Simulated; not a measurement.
An input meant for [Cu(H2O)4]2+ (CuO₄H₈²⁺) (charge 2, doublet).

```yaml
crystal:
  periodic: [false, false, false]
  atoms:
    - {symbol: Cu, position_ang: [0.000124, 0.000009, 0.015023]}
    - {symbol: O, position_ang: [1.943841, -0.203177, -0.079675]}
    - {symbol: H, position_ang: [2.387939, -0.926038, -0.560795]}
    - {symbol: H, position_ang: [2.598667, 0.209101, 0.513770]}
    - {symbol: O, position_ang: [0.211136, 1.944195, -0.020061]}
    - {symbol: H, position_ang: [0.921173, 2.404577, -0.504755]}
    - {symbol: H, position_ang: [-0.207590, 2.585964, 0.582832]}
    - {symbol: O, position_ang: [-1.944864, 0.203189, -0.048878]}
    - {symbol: H, position_ang: [-2.396569, 0.926048, -0.522869]}
    - {symbol: H, position_ang: [-2.590202, -0.209162, 0.554823]}
    - {symbol: O, position_ang: [-0.211369, -1.944185, -0.017321]}
    - {symbol: H, position_ang: [-0.929015, -2.404382, -0.490864]}
    - {symbol: H, position_ang: [0.216729, -2.586129, 0.578771]}
basis:
  gaussian: {orbitals: def2-TZVP}
total_charge: 2
magnetization: {spin_polarized: true, initial_magnetization: 1}
hamiltonian: {xc: {name: SVWN5}}
charge: 1
output: {forces: true}
```

```sh
$ dft run in.yaml --threads 4 --pin off --events-out ev --progress --plain --max-ram 8704MiB
```

Output, abridged:

```
Error: YAML parse error: error: line 22 column 1: unknown field `charge`, expected one of crystal, accuracy, basis, kpoints, hamiltonian, magnetization, projection, total_charge, correlation, batch, efield, external_charges, scf, relax, neb, saddle, md, ramp, phonons, dielectric, real_time, elastic, magnetic_configurations, gw, evaluate, workflow, output, checkpoint, execution
20 | magnetization: {spin_polarized: true, initial_magnetization: 1}
21 | hamiltonian: {xc: {name: SVWN5}}
22 | charge: 1
23 | output: {forces: true}
```

Problem. What is wrong with this run?

Solution. The input holds a key that doesn't belong there (the charge goes under total_charge). The input was rejected before any iteration.

The run behind this (13 atoms in its input) lasted 0.05 s of wall time on 4 threads of Intel Xeon 6975P-C. The host was shared, so the time is rough. The program was a development build.
